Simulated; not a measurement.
Start from `C=CCOC=C` and change one atom or group to get `C=COCCCC`.

PBE0-D4/def2-TZVP geometries, multiplicity 1. Each molecule was computed in one conformer, which needn't be the lowest.

```tsv
property	`C=CCOC=C`
HOMO–LUMO gap (ωB97M-V/def2-TZVPP) / eV	11.14
HOMO–LUMO gap (B3LYP/def2-TZVPP) / eV	6.27
size of the dipole moment (PBE/def2-TZVPP) / D	0.84
size of the dipole moment (ωB97M-V/def2-TZVPP) / D	0.84
LUMO energy (B3LYP/def2-TZVPP) / eV	-0.28
LUMO energy (PBE/def2-TZVPP) / eV	-1.12
```

Task: What does the change do to each property? (Best estimate.)

Result: the program gave:
| property | `C=COCCCC` | shift |
| --- | --- | --- |
| HOMO–LUMO gap (ωB97M-V/def2-TZVPP) / eV | 11.55 | 0.41 |
| HOMO–LUMO gap (B3LYP/def2-TZVPP) / eV | 7.12 | 0.85 |
| size of the dipole moment (PBE/def2-TZVPP) / D | 0.91 | 0.07 |
| size of the dipole moment (ωB97M-V/def2-TZVPP) / D | 0.85 | 0.01 |
| LUMO energy (B3LYP/def2-TZVPP) / eV | 0.67 | 0.95 |
| LUMO energy (PBE/def2-TZVPP) / eV | -0.09 | 1.03 |

With PBE0 the HOMO rises by 0.09 eV and the LUMO rises by 0.97 eV, so the gap widens by about 0.88 eV. PBE moves the HOMO by 0.09 eV and ωB97M-V by 0.09 eV. Dipoles are sizes alone; their direction can turn.

B3LYP here is the variant with VWN-RPA as its local correlation; programs differ in this.

Positive LUMOs are unbound, so they and the gaps depend on the basis.

Wall-clock times of runs on species here (14 atoms): B97M-V/def2-TZVPP single point, 6 s; PBE0-D4/def2-TZVP vibrational analysis, 2.7 min. They ran on 4 threads of Intel Xeon Platinum 8581C. The hosts were shared, so the times are rough. The program was a development build.
